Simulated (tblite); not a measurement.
C3H9NSeSi3.
Numbering: `[N:1]#[C:2][SiH2:3][C@@H:4]1[CH2:5][Si@H:6]1[Se:7][SiH3:8]` (hydrogens: H9, H10 on Si3; H11 on C4; H12, H13 on C5; H14 on Si6; H15, H16, H17 on Si8)

Computed with GFN2-xTB (tblite), gas phase: L-BFGS steps from a force-field or distance-geometry start until the largest atomic force falls under 0.01 eV/Å.

Step 65: E = -605.1530 eV
```
atom  x, y, z in Å  |  force x, y, z in eV/Å
N1     -4.3072    0.0005   -0.7235    0.018   0.000   0.007
C2     -3.4480    0.3784   -0.0662   -0.043   0.010  -0.005
Si3    -2.0343    0.9801    0.9967    0.055  -0.014  -0.040
C4     -0.4573    0.3236    0.2023    0.028  -0.015  -0.045
C5     -0.5480   -0.6860   -0.9757   -0.033   0.090  -0.005
Si6     0.2732   -1.3921    0.5524    0.017   0.001   0.029
Se7     2.5349   -1.6712    0.6429    0.014  -0.022   0.019
Si8     3.3621    0.2105   -0.3562    0.012   0.021  -0.011
H9     -2.2761    0.4177    2.3275   -0.020   0.011   0.022
H10    -2.0763    2.4439    0.9807   -0.023   0.001   0.004
H11     0.2739    1.1074    0.0156   -0.006  -0.008   0.040
H12     0.0435   -0.4275   -1.8451   -0.049  -0.019  -0.019
H13    -1.5474   -0.9920   -1.2527    0.034  -0.013   0.000
H14    -0.3790   -2.3455    1.4243   -0.007  -0.028   0.015
H15     2.4648    0.5921   -1.4411    0.010  -0.012  -0.014
H16     4.6716   -0.2001   -0.8352    0.014   0.007  -0.007
H17     3.4425    1.2722    0.6425   -0.019  -0.011   0.009
```

Step 66: E = -605.1539 eV
```
atom  x, y, z in Å  |  force x, y, z in eV/Å
N1     -4.2992    0.0004   -0.7223    0.010  -0.003  -0.001
C2     -3.4409    0.3782   -0.0640   -0.033   0.012   0.011
Si3    -2.0290    0.9807    1.0011    0.057  -0.006  -0.025
C4     -0.4518    0.3203    0.2084    0.003  -0.004  -0.038
C5     -0.5445   -0.6836   -0.9748   -0.026   0.112  -0.005
Si6     0.2746   -1.3986    0.5508   -0.004   0.006   0.016
Se7     2.5356   -1.6736    0.6441    0.016  -0.027   0.022
Si8     3.3509    0.2100   -0.3605    0.015   0.013  -0.010
H9     -2.2738    0.4277    2.3372   -0.013   0.015  -0.010
H10    -2.0715    2.4457    0.9795   -0.020  -0.018   0.003
H11     0.2813    1.1036    0.0255   -0.010  -0.019   0.042
H12     0.0489   -0.4186   -1.8405   -0.035  -0.026  -0.033
H13    -1.5438   -0.9835   -1.2596    0.035  -0.018   0.021
H14    -0.3844   -2.3563    1.4126   -0.004  -0.032   0.022
H15     2.4654    0.5651   -1.4636    0.010  -0.007  -0.017
H16     4.6733   -0.1894   -0.8116    0.021   0.009  -0.012
H17     3.4019    1.2839    0.6268   -0.021  -0.006   0.013
```

Step 67: E = -605.1548 eV
```
atom  x, y, z in Å  |  force x, y, z in eV/Å
N1     -4.2912    0.0005   -0.7217   -0.001  -0.006  -0.008
C2     -3.4343    0.3785   -0.0619   -0.014   0.014   0.030
Si3    -2.0233    0.9813    1.0054    0.031   0.004  -0.004
C4     -0.4470    0.3164    0.2144   -0.022   0.013  -0.013
C5     -0.5423   -0.6799   -0.9735   -0.002   0.092  -0.005
Si6     0.2761   -1.4051    0.5492   -0.029   0.007  -0.006
Se7     2.5373   -1.6760    0.6448    0.013  -0.026   0.022
Si8     3.3415    0.2102   -0.3652    0.016  -0.004  -0.007
H9     -2.2736    0.4397    2.3469   -0.003   0.017  -0.043
H10    -2.0681    2.4471    0.9779   -0.013  -0.032   0.001
H11     0.2880    1.0989    0.0363   -0.003  -0.019   0.038
H12     0.0516   -0.4098   -1.8365   -0.013  -0.025  -0.050
H13    -1.5405   -0.9762   -1.2650    0.023  -0.021   0.042
H14    -0.3885   -2.3684    1.4008    0.003  -0.027   0.021
H15     2.4682    0.5393   -1.4857    0.010  -0.002  -0.019
H16     4.6757   -0.1786   -0.7887    0.026   0.012  -0.017
H17     3.3634    1.2941    0.6116   -0.023   0.000   0.017
```

Step 68: E = -605.1555 eV
```
atom  x, y, z in Å  |  force x, y, z in eV/Å
N1     -4.2851    0.0007   -0.7217   -0.007  -0.006  -0.010
C2     -3.4299    0.3792   -0.0600    0.001   0.013   0.039
Si3    -2.0188    0.9815    1.0082   -0.008   0.013   0.012
C4     -0.4440    0.3137    0.2187   -0.032   0.026   0.013
C5     -0.5412   -0.6754   -0.9725    0.024   0.043  -0.008
Si6     0.2767   -1.4099    0.5481   -0.043   0.004  -0.025
Se7     2.5389   -1.6778    0.6453    0.003  -0.018   0.018
Si8     3.3354    0.2105   -0.3688    0.014  -0.017  -0.002
H9     -2.2742    0.4496    2.3534    0.006   0.012  -0.058
H10    -2.0662    2.4473    0.9765   -0.006  -0.029  -0.002
H11     0.2928    1.0948    0.0453    0.010  -0.008   0.033
H12     0.0527   -0.4038   -1.8346    0.002  -0.016  -0.060
H13    -1.5381   -0.9716   -1.2677    0.007  -0.018   0.054
H14    -0.3909   -2.3783    1.3926    0.011  -0.015   0.014
H15     2.4715    0.5208   -1.5020    0.013   0.001  -0.016
H16     4.6780   -0.1705   -0.7724    0.028   0.015  -0.018
H17     3.3353    1.3012    0.6007   -0.023   0.001   0.015
```

**Question.** Estimate the geometry and energy of step 69. (The exact step hangs on the optimiser's Hessian estimate; all steps are aligned on step 68, rigid shifts and turns removed.)

**Answer.** E = -605.1562 eV, largest force 0.061 eV/Å
```
atom  x, y, z in Å  |  force x, y, z in eV/Å
N1     -4.2811    0.0010   -0.7228   -0.006  -0.003  -0.005
C2     -3.4280    0.3800   -0.0588    0.006   0.006   0.037
Si3    -2.0165    0.9818    1.0099   -0.046   0.020   0.017
C4     -0.4431    0.3119    0.2221   -0.029   0.030   0.031
C5     -0.5415   -0.6713   -0.9715    0.042  -0.013  -0.013
Si6     0.2766   -1.4130    0.5470   -0.040  -0.003  -0.035
Se7     2.5406   -1.6790    0.6450   -0.012  -0.006   0.012
Si8     3.3336    0.2109   -0.3716    0.009  -0.033   0.006
H9     -2.2765    0.4586    2.3571    0.010   0.000  -0.053
H10    -2.0661    2.4466    0.9748   -0.001  -0.010  -0.005
H11     0.2954    1.0915    0.0530    0.024   0.007   0.027
H12     0.0506   -0.4000   -1.8346    0.012  -0.005  -0.060
H13    -1.5373   -0.9703   -1.2666   -0.007  -0.010   0.057
H14    -0.3909   -2.3866    1.3870    0.018  -0.002   0.005
H15     2.4765    0.5101   -1.5126    0.010   0.003  -0.017
H16     4.6812   -0.1648   -0.7626    0.032   0.016  -0.020
H17     3.3193    1.3046    0.5942   -0.023   0.005   0.016
```

The energy changes by -0.0007 eV. The first-order estimate −F·Δx gives -0.0009 eV and the mean of the old and new forces, exact on a quadratic surface, -0.0007 eV. The step makes an angle of 80° with the force vector and moves no atom by more than 0.018 Å.

What follows is the cost of the whole relaxation. Time: 4.0 s wall. Hardware: an Arm Neoverse N1 with one thread, shared host.
